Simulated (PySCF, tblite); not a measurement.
Isomers of C8H11FO, one GFN2-xTB conformer each. Single-point energies are computed at PBE0/pcSseg-1 (PySCF, gas phase, no added dispersion term), electronic only.

Question: Rank them by PBE0/pcSseg-1 energy, lowest first (kJ/mol).
A. `[CH2:1]=[CH:2][C@@:3]1([CH3:4])[CH2:5][C@@:6]1([CH3:7])[C:8](=[O:9])[F:10]` with C1–C2–C3–C4 -128°, C5–C6–C8–O9 16°
B. `[CH2:1]=[CH:2][C@@H:3]1[C@@H:4]([C:5](=[O:6])[F:7])[CH2:8][C@@H:9]1[CH3:10]` with C1–C2–C3–C4 -133°, C3–C4–C5–O6 87°, C2–C3–C4–C5 108°, C3–C4–C8–C9 12°, C4–C8–C9–C10 106°, C2–C3–C9–C8 131°
C. `[CH2:1]=[CH:2][C:3]1([C:4](=[O:5])[F:6])[CH2:7][CH2:8][CH2:9][CH2:10]1` with C1–C2–C3–C4 -95°, C2–C3–C4–O5 -104°, C2–C3–C7–C8 154°, C3–C7–C8–C9 -42°, C7–C8–C9–C10 38°, C8–C9–C10–C3 -20°
D. `[CH2:1]=[C:2]([CH3:3])[C:4]1=[CH:5][C@@H:6]([F:7])[CH2:8][O:9][CH2:10]1` with C1–C2–C4–C5 -165°, C4–C5–C6–F7 -139°, C5–C6–C8–O9 50°, C6–C8–O9–C10 -66°, C8–O9–C10–C4 48°
E. `[CH2:1]=[C:2]=[CH:3][C@H:4]([CH2:5][F:6])[C:7](=[O:8])[CH2:9][CH3:10]` with C2–C3–C4–C5 -133°, C3–C4–C5–F6 68°, C3–C4–C7–O8 98°, C4–C7–C9–C10 165°
F. `[CH2:1]=[CH:2][CH:3]([CH:4]=[CH2:5])[C@H:6]([CH3:7])[C:8](=[O:9])[F:10]` with C1–C2–C3–C4 125°, C2–C3–C4–C5 -119°, C2–C3–C6–C7 70°, C3–C6–C8–O9 -80°
G. `[CH2:1]=[CH:2][C@@:3]1([C:4](=[O:5])[F:6])[CH2:7][CH2:8][C@H:9]1[CH3:10]` with C1–C2–C3–C4 -95°, C2–C3–C4–O5 -100°, C2–C3–C7–C8 132°, C3–C7–C8–C9 -9°, C7–C8–C9–C10 -108°, C2–C3–C9–C8 -132°
H. `[CH2:1]=[CH:2][C@@H:3]([F:4])[C@H:5]1[CH2:6][C@@H:7]1[CH2:8][CH:9]=[O:10]` with C1–C2–C3–F4 -4°, C2–C3–C5–C6 85°, C6–C7–C8–C9 90°, C7–C8–C9–O10 1°
I. `[CH2:1]=[CH:2][C@@H:3]1[CH2:4][C@:5]1([CH2:6][CH3:7])[C:8](=[O:9])[F:10]` with C1–C2–C3–C4 -156°, C4–C5–C6–C7 -80°, C4–C5–C8–O9 166°

Answer: C (0.0), I (53.7), B (58.7), A (63.1), G (69.0), F (81.8), D (114.3), H (152.5), E (166.6).

As drawn, the lowest has a quaternary carbon, which the highest lacks; the highest has cumulated double bonds, which the lowest lacks. Neighbours about 10 kJ/mol apart or less (C=C[C@@H]1C[C@]1(CC)C(=O)F and C=C[C@@H]1[C@@H](C(=O)F)C[C@@H]1C; C=C[C@@H]1[C@@H](C(=O)F)C[C@@H]1C and C=C[C@@]1(C)C[C@@]1(C)C(=O)F; C=C[C@@]1(C)C[C@@]1(C)C(=O)F and C=C[C@@]1(C(=O)F)CC[C@H]1C) can change places with a better method, another conformer or zero-point energy. GFN2-xTB itself gives, in the same order: 0.0, 72.6, 56.2, 71.4, 58.0, 124.1, 71.5, 164.5, 174.3. Both levels put the same isomer lowest; measured from each level's own lowest isomer, the values differ by up to 42.8 kJ/mol (C=C(C)C1=C[C@@H](F)COC1: 71.5 against 114.3).

Question: Which frontier levels, dipoles and rotational constants go with these structures?

Answer: 
```json
{"SMILES": "C=CC1(C(=O)F)CCCC1", "HOMO (eV, PBE0/pcSseg-1)": "-7.90", "LUMO (eV)": "-0.84", "dipole (D)": "3.09", "A, B, C (MHz)": "1714, 1241, 1025"}
{"SMILES": "C=C[C@@H]1C[C@]1(CC)C(=O)F", "HOMO (eV, PBE0/pcSseg-1)": "-7.37", "LUMO (eV)": "-0.58", "dipole (D)": "3.35", "A, B, C (MHz)": "1863, 1022, 830.3"}
{"SMILES": "C=C[C@@H]1[C@@H](C(=O)F)C[C@@H]1C", "HOMO (eV, PBE0/pcSseg-1)": "-7.72", "LUMO (eV)": "-0.54", "dipole (D)": "3.45", "A, B, C (MHz)": "1756, 1040, 733.7"}
{"SMILES": "C=C[C@@]1(C)C[C@@]1(C)C(=O)F", "HOMO (eV, PBE0/pcSseg-1)": "-7.38", "LUMO (eV)": "-0.29", "dipole (D)": "3.54", "A, B, C (MHz)": "1712, 1318, 912.1"}
{"SMILES": "C=C[C@@]1(C(=O)F)CC[C@H]1C", "HOMO (eV, PBE0/pcSseg-1)": "-7.84", "LUMO (eV)": "-0.85", "dipole (D)": "3.18", "A, B, C (MHz)": "1688, 1206, 1022"}
{"SMILES": "C=CC(C=C)[C@H](C)C(=O)F", "HOMO (eV, PBE0/pcSseg-1)": "-7.69", "LUMO (eV)": "-0.57", "dipole (D)": "3.02", "A, B, C (MHz)": "1542, 1103, 863.8"}
{"SMILES": "C=C(C)C1=C[C@@H](F)COC1", "HOMO (eV, PBE0/pcSseg-1)": "-6.90", "LUMO (eV)": "-1.07", "dipole (D)": "1.62", "A, B, C (MHz)": "2234, 925.3, 690.3"}
{"SMILES": "C=C[C@@H](F)[C@H]1C[C@@H]1CC=O", "HOMO (eV, PBE0/pcSseg-1)": "-7.44", "LUMO (eV)": "-0.62", "dipole (D)": "2.18", "A, B, C (MHz)": "3827, 548.1, 518.4"}
{"SMILES": "C=C=C[C@H](CF)C(=O)CC", "HOMO (eV, PBE0/pcSseg-1)": "-7.20", "LUMO (eV)": "-0.94", "dipole (D)": "2.65", "A, B, C (MHz)": "1382, 984.0, 624.9"}
```

Question: What happens when harmonic zero-point energies from GFN2-xTB frequencies are added?

Answer: 
| SMILES | ZPE (kJ/mol) | electronic (kJ/mol) | with ZPE (kJ/mol) |
| --- | --- | --- | --- |
| C=CC1(C(=O)F)CCCC1 | 452.4 | 0.0 | 0.0 |
| C=C[C@@H]1C[C@]1(CC)C(=O)F | 445.8 | 53.7 | 47.2 |
| C=C[C@@H]1[C@@H](C(=O)F)C[C@@H]1C | 448.4 | 58.7 | 54.7 |
| C=C[C@@]1(C)C[C@@]1(C)C(=O)F | 442.9 | 63.1 | 53.7 |
| C=C[C@@]1(C(=O)F)CC[C@H]1C | 447.7 | 69.0 | 64.3 |
| C=CC(C=C)[C@H](C)C(=O)F | 441.2 | 81.8 | 70.6 |
| C=C(C)C1=C[C@@H](F)COC1 | 447.7 | 114.3 | 109.6 |
| C=C[C@@H](F)[C@H]1C[C@@H]1CC=O | 441.1 | 152.5 | 141.2 |
| C=C=C[C@H](CF)C(=O)CC | 437.8 | 166.6 | 152.0 |

The zero-point energies span 14.6 kJ/mol. The lowest isomer stays, but the order above it changes.

Wall times with 21 atoms in the input, where recorded: PBE0/pcSseg-1 NMR shielding in PySCF (9 runs), 37 s to 2.9 min each. They ran on one thread of various AMD EPYC and Arm Neoverse processors (where recorded). The times give a sense of scale. Some hosts were shared with other jobs.
